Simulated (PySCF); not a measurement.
Stepwise substitution at one centre (Sn C2H5-H). All species are isolated molecules in the gas phase. One relaxed conformer stands for each flexible species; it need not be the lowest. Strings in code marks are SMILES.

Level of theory: PBE-D3(BJ)/def2-TZVP // B3LYP-D3(BJ)/def2-SVP (PySCF 2.14.0). Excitations are Tamm–Dancoff values on a coarser integration grid. The basis has no diffuse functions, so Rydberg states are missing or too high.

```csv
species,T1 excitation (TDA) (eV),LUMO (eV),S1 oscillator strength
0 of 4 C2H5 replaced by H,(withheld),-0.30,0.012
1 of 4 C2H5 replaced by H,(withheld),-0.18,0.006
"2 of 4 C2H5 replaced by H (`[CH2](C)[SnH2][CH2]C` (C–C–Sn–C torsion -180°, C–Sn–C–C torsion -178°))",(withheld),-0.29,0.008
3 of 4 C2H5 replaced by H (`C[CH2][SnH3]`),5.79,-0.46,0.064
4 of 4 C2H5 replaced by H,–,-0.40,–
```

Task: Some entries are withheld; supply them.

Result: 
- 0 of 4 C2H5 replaced by H, T1 excitation (TDA) (eV): 5.42
- 1 of 4 C2H5 replaced by H, T1 excitation (TDA) (eV): 5.63
- 2 of 4 C2H5 replaced by H (`[CH2](C)[SnH2][CH2]C` (C–C–Sn–C torsion -180°, C–Sn–C–C torsion -178°)), T1 excitation (TDA) (eV): 5.68
